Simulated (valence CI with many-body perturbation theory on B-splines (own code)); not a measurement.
## Valence orbitals of Lr⁷⁹⁺

Method: valence CI with perturbative core correlation (CI+MBPT): six valence electrons over a frozen Dirac-Fock core [Ar], radial functions for each j: 7 s, 7 p, 8 d, 6 f, 4 g, 1 h, with the one-electron correlation potential Σ1 (screened to all orders), the two-electron term Σ2, the three-electron term Σ3, Breit, model QED; selected single and double excitations, second order for the rest, scaled by the run's own slope (own B-spline code, finite nucleus).

The last digits are not significant, and no measured levels were compared; by estimate large intervals hold to a few tenths of a per cent, small ones and those within an open d or f shell to about a per cent. Among the levels kept, up to 400 cm⁻¹ of a level comes from second order outside the variational space, and about a tenth of that is noise between levels of different J, which matters for small intervals. Only levels of the ground parity were solved; by the run's estimate the other parity begins above the list, which can be wrong where configurations are misplaced.

These are the spectroscopic orbitals of the CI (the correlating ones are not listed), shaped by the core and the other valence electrons. h is the expectation value of the core's Dirac-Fock operator, without the valence repulsion; Σ1 is computed up to l = 3 at one energy for each symmetry, that of its lowest orbital but kept below the first core excitation, so for empty shells it is not the orbital's own correlation shift; Breit and QED include the response of the core, and the two lowest orbitals of each symmetry also the frequency dependence of Breit exchange, which makes a step in that column.

```tsv
Orbital	h (hartree)	Σ1 (cm⁻¹)	Breit (cm⁻¹)	QED (cm⁻¹)	⟨r⟩ (bohr)
4s1/2	-281.71	-9929	61231	47957	0.2335
5s1/2	-172.41	-3733	29043	23532	0.3824
6s1/2	-116.23	-1858	15680	13091	0.5696
4p1/2	-276.19	-11976	96810	9227	0.2271
5p1/2	-169.68	-4395	46983	4586	0.3777
6p1/2	-114.69	-2187	25229	2569	0.5666
4p3/2	-249.99	-9625	43171	10074	0.2532
5p3/2	-156.85	-3840	21881	5177	0.4101
6p3/2	-107.48	-1967	14498	2960	0.6058
3d3/2	-445.73	-23984	109509	-5098	0.1102
4d3/2	-243.18	-12205	41906	-1112	0.2352
5d3/2	-153.52	-4841	20715	-430	0.3964
3d5/2	-432.37	-17652	59058	1120	0.1155
4d5/2	-237.87	-10713	22981	1110	0.2417
5d5/2	-150.84	-4137	11399	658	0.4044
4f5/2	-232.02	-28863	8416	-1610	0.2120
5f5/2	-148.11	-11213	3768	-765	0.3772
4f7/2	-229.95	-19343	2218	-435	0.2151
5f7/2	-147.01	-7584	1217	-167	0.3808
5g7/2	-145.4		774	-266	0.3378
5g9/2	-144.84		65.1	37.7	0.3398
```

Among the shells of the start configuration 3d6, Σ1 is largest in size for 3d3/2, where it is 0.025 % of h.

Lowest root of each symmetry, sizes in configuration state functions:

```tsv
J	Parity	Roots	Reference	Variational	Second order	Change by selected CI (cm⁻¹)	Change by second order (cm⁻¹)
0	even	2	26	13114	47039	-45034	-6
1	even	2	60	30254	117423	-36567	-16
2	even	3	86	29421	156534	-38926	-145
3	even	3	88	27994	48862	-34750	-304
4	even	3	77	29274	187825	-36824	-216
5	even	1	52	27380	40870	-35412	-210
6	even	1	31	27577	27259	-34774	-83
```

Timing: the calculation behind this took 3.9 min (wall time) on one thread of Intel Xeon at 2.3 GHz. The host was shared, so the time is rough.
